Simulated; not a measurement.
Values are calculated unless marked as measured or tabulated.
Initial-state core-level shifts of neutral francium when its valence configuration changes from [Rn] 7s1. Code: a radial shooting solver on a logarithmic mesh with Libxc functionals. Model: scalar-relativistic Kohn-Sham, PBEsol, spin-polarised, spherical densities, finite nucleus; open shells are filled with parallel spins first (spin-orbit coupling, left out, can overturn this in heavy ions); Fermi nuclear charge, rms radius 5.6951 fm. Shifts are changes of the shell-averaged eigenvalues in eV (positive: less bound); the change of the density at the nucleus, which sets a Mossbauer isomer shift, is in e/bohr^3, on a base of 4.453e+06.

| valence | 2s | 3s | 4p | 5d | density at nucleus |
|---|---|---|---|---|---|
| 6d0.5 7s0.5 | -0.291 | -0.292 | -0.291 | -0.283 | -26.5 |
| 7p1 | -1.510 | -1.512 | -1.512 | -1.506 | -53.2 |
| 5f1 | -3.588 | -3.589 | -3.588 | -3.574 | -51.9 |

Time and hardware: 4 timed runs behind this needed 0.39 to 0.62 s of wall time each, on one thread (processor not recorded).
